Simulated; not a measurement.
Reactions of `OB([SiH3])OCF`.

Gas-phase electronic energies from the program, PBE0-D4/def2-TZVP geometries. CCSD(T)/CBS adds triple-zeta CCSD(T) − MP2 to the extrapolated MP2 energy (def2 sets, frozen cores). This one scheme is used for every species. DFT in def2-TZVPP. def2 core potentials past Kr. For Br, Ga, Sn outer-core shells are correlated without core-valence functions, which leaves a few kJ/mol of doubt a bond. Scalar relativity is left out up to krypton. Each species was taken in one conformer, which may not be the lowest.

| reaction | HF/CBS(def2) (kcal/mol) | ωB97X-V (kcal/mol) | PBE0-D4 (kcal/mol) | PBE-D4 (kcal/mol) | CCSD(T)/CBS(def2) (kcal/mol) |
| --- | --- | --- | --- | --- | --- |
| `OB([SiH3])OCF` + `C#C[SiH2]S` → `C#C[SiH2]S[SiH3]` + `OBOCF` | -24.3 | -22.1 | -22.6 | -21.2 | -23.2 |
| `OB([SiH3])OCF` + H₂O → `OB(O)[SiH3]` + `OCF` | -1.9 | -0.8 | -1.2 | -1.5 | 0.3 |
| `OB([SiH3])OCF` + `[AlH2][O]C[SiH3]` → `[SiH3]C[O][AlH][SiH3]` + `OBOCF` | -9.1 | -8.7 | -10.6 | -10.4 | -9.3 |
| `OB([SiH3])OCF` + `[OH][Ga]([OH])[Br]` → `[OH][Ga]([Br])[O][SiH3]` + `OBOCF` | -39.0 | -30.2 | -27.8 | -25.2 | -31.0 |
| `OB([SiH3])OCF` + `N[SiH2]F` → `FCN[SiH2]F` + `OB(O)[SiH3]` | -0.8 | -1.7 | -2.7 | -3.0 | -2.2 |
| `OB([SiH3])OCF` + `[NH2][AlH2]` → `[AlH2][NH][SiH3]` + `OBOCF` | -24.8 | -19.0 | -17.7 | -15.8 | -19.9 |
| `OB([SiH3])OCF` + `OB(O)O[SiH3]` → `OB(O[SiH3])O[SiH3]` + `OBOCF` | -32.1 | -25.0 | -22.9 | -20.8 | -25.6 |
| `OB([SiH3])OCF` + `BNCC` → `BN([SiH3])CC` + `OBOCF` | -18.4 | -14.5 | -12.9 | -11.2 | -15.8 |
| `OB([SiH3])OCF` + `[OH][SnH3]` → `FC[O][SnH3]` + `OB(O)[SiH3]` | -2.8 | -2.8 | -3.1 | -3.3 | -2.8 |
| `OB([SiH3])OCF` + HCl → `OB([SiH3])Cl` + `OCF` | 6.1 | 5.2 | 3.8 | 3.3 | 5.2 |

Largest T1 diagnostic: 0.014, for `[SiH3]C[O][AlH][SiH3]`.

Wall-clock times of runs on species here (2 to 15 atoms): PBE-D4/def2-TZVPP single point (23 runs), 0.25 to 6 s each on 2 to 4 threads, plus one NVIDIA H100 GPU for one of the runs; PBE0-D4/def2-TZVP vibrational analysis (18 runs), 0.8 s to 7.2 min each on 2 to 4 threads, plus one NVIDIA H100 GPU for one of the runs. They ran on various AMD EPYC, Arm Neoverse and Intel Xeon processors (where recorded). Some hosts and some GPUs were shared with other jobs. The program was a development build.
